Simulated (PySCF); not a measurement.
Here is a job for PySCF.
```python
from pyscf import gto, scf, dft, tdscf

mol = gto.M(
    atom='''
S    -0.000000   -0.000000   -0.078636
H     0.000000    0.000000    1.258176
''',
    basis='cc-pvdz',
    charge=-1,
    spin=0,
    verbose=4,
)

mf = dft.RKS(mol)
mf.xc = 'wb97x'
mf.kernel()
td = mf.TDDFT()
td.nstates = 5
td.kernel()
td.analyze()
```

**Question.** What does this run give for the number of basis functions, total energy, excitation energies found?

**Answer.** 
number of basis functions: 23
total energy: -398.797481 Ha
excitation energies found: 5.46, 5.46, 10.20, 13.39, 13.39 eV

The excitation energies are artefacts of the basis: cc-pVDZ has no diffuse functions, which an anion needs, and all five lie above the energy at which SH⁻ loses its electron. Diffuse functions would lower them strongly.
